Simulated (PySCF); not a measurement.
How methods differ on the ionisation energy of Fm⁸⁹⁺

Fm⁸⁹⁺ [Ne] 3s1 (2S) → Fm⁹⁰⁺ [Ne] (1S), as a difference of total energies. Calculation: PySCF 2.14, in an even-tempered Gaussian basis (16 s from 36 bohr⁻², ratio 2.5; 13 p from 46 bohr⁻², ratio 2.5; 4 d from 170 bohr⁻², ratio 2.7; 4 f from 250 bohr⁻², ratio 2.7); scalar relativity by spin-free X2C-1e. Correlated levels: outer shells: 1s2 frozen; virtual orbitals above 40 to 60 times the deepest correlated orbital energy dropped. The calculations carry no spin-orbit coupling.

```json
{"method": "UHF", "ionisation energy (eV)": "15065.5"}
{"method": "LDA", "ionisation energy (eV)": "15069.9"}
{"method": "PBE", "ionisation energy (eV)": "15080.5"}
{"method": "PBE0", "ionisation energy (eV)": "15076.9"}
{"method": "r2SCAN", "ionisation energy (eV)": "15064.8"}
{"method": "revPBE", "ionisation energy (eV)": "15078.9"}
{"method": "MN15", "ionisation energy (eV)": "15081.1"}
{"method": "MP2 (outer shells)", "ionisation energy (eV)": "15066.5"}
{"method": "SCS-MP2 (outer shells)", "ionisation energy (eV)": "15066.3"}
```

Breit and QED terms and the two-electron picture change are absent.

For comparison: 15000 ± 300 eV (theoretical estimate listed by NIST; NIST Atomic Spectra Database, ionization energies).
